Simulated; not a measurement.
Consider the ligand exchange at the Si–C bond: `NCC([SiH3])S` + `NBO` → `NBO[SiH3]` + `NCCS`.

Program: an electronic-structure code. Geometries: PBE0-D4/def2-TZVP. ΔE: electronic, gas phase. CCSD(T)/CBS is the MP2 limit (def2-TZVPP, def2-QZVPP) plus CCSD(T) − MP2 in def2-TZVPP, frozen cores. This one scheme is used for every species. Each species was taken in one conformer, which may not be the lowest.

`NCC([SiH3])S`:

```xyz
14

N    -0.576   -0.503   -1.493
C    -0.837   -0.948   -0.136
C     0.163   -0.309    0.813
Si    0.219    1.574    0.639
S     1.845   -0.984    0.641
H     0.280   -0.924   -1.835
H    -1.318   -0.782   -2.120
H    -1.839   -0.606    0.144
H    -0.817   -2.041   -0.011
H    -0.109   -0.543    1.847
H     0.798    2.139    1.888
H     1.076    1.985   -0.500
H    -1.156    2.116    0.465
H     2.271   -0.174   -0.343
```

`NBO`:

Z-matrix (Å, degrees):
```
N
B 1 1.397
H 1 1.003 2 122.7
H 1 1.006 2 122.6 3 -180.0
O 2 1.371 1 118.7 3 -180.0
H 2 1.202 1 119.9 3 -0.0
H 5 0.957 2 112.5 1 -180.0
```

`NBO[SiH3]`:

Z-matrix (Å, degrees):
```
Si
O 1 1.641
H 1 1.487 2 110.8
H 1 1.485 2 108.9 3 120.6
H 1 1.485 2 108.9 3 -120.6
B 2 1.370 1 132.6 3 0.2
N 6 1.395 2 119.4 1 179.9
H 6 1.202 2 120.9 1 -0.1
H 7 1.003 6 122.6 2 -180.0
H 7 1.006 6 122.7 2 0.0
```

`NCCS`:

```xyz
11

N    -0.973   -0.914    0.766
C    -0.056   -0.677   -0.330
C     0.964    0.376    0.051
S     0.241    2.002    0.405
H    -1.452   -0.050    0.997
H    -1.676   -1.595    0.510
H     0.482   -1.608   -0.541
H    -0.543   -0.371   -1.271
H     1.460    0.088    0.981
H     1.727    0.483   -0.722
H    -0.173    2.265   -0.846
```

```json
{"species": "`NCC([SiH3])S`", "MP2/def2-QZVPP energy (Eh)": "-822.91676"}
{"species": "`NBO`", "MP2/def2-QZVPP energy (Eh)": "-157.10256"}
{"species": "`NBO[SiH3]`", "MP2/def2-QZVPP energy (Eh)": "-447.38552"}
{"species": "`NCCS`", "MP2/def2-QZVPP energy (Eh)": "-532.66862"}
```

**Question.** Work out ΔE.

**Answer.** ΔE = (-447.38552) + (-532.66862) − (-822.91676) − (-157.10256) = -0.03482 Eh = -21.8 kcal/mol. CCSD(T)/CBS gives -22.0 kcal/mol.

**Question.** What do rigid-rotor, harmonic-oscillator terms from PBE0-D4/def2-TZVP frequencies (298.15 K, 1 bar) make of the CCSD(T)/CBS value? (An estimate is asked.)

**Answer.** Computed: ΔZPE = +0.3 kcal/mol, ΔH = -21.7 kcal/mol, ΔS = 15 J/(mol·K), ΔG = -22.7 kcal/mol.

Largest T1 diagnostic among the species: 0.012.

From PBE to PBE0 (25 % exact exchange), in def2-TZVPP and without D4, ΔE moves by −1.2 kcal/mol. In def2-TZVPP, CCSD(T) changes the Hartree–Fock value by +7.7 kcal/mol (the triples alone add +1.2 kcal/mol) and MP2 changes it by +8.0 kcal/mol. Leaving LDA and LC-ωPBE aside and taking each functional with its dispersion term where it has one, the values, not all of them listed here, spread over 6.5 kcal/mol, from BHLYP-D4 to revPBE-D4. LDA lies +2.0 kcal/mol from PBE without D4.

Wall-clock times of runs on species here (7 to 14 atoms): revPBE-D4/def2-TZVPP single point (4 runs), 1.8 to 2.6 s each on 2 to 4 threads; PBE-D4/def2-TZVPP single point (4 runs), 1.5 to 3.9 s each on 2 to 4 threads; PBE0-D4/def2-TZVPP single point (4 runs), 1.8 to 4.5 s each on 2 to 4 threads; CCSD(T)/def2-QZVPP single point, 6.5 s on one NVIDIA H100 GPU, with 2 threads; PBE0-D4/def2-TZVP relaxation (4 runs), 15 to 62 s each on 2 to 4 threads; CCSD(T)/def2-TZVPP single point (4 runs), 4.6 s to 7.1 min each on 2 to 4 threads, plus one NVIDIA H100 GPU for one of the runs. They ran on various AMD EPYC and Intel Xeon processors (where recorded). Some hosts and some GPUs were shared, and the program was a development build.
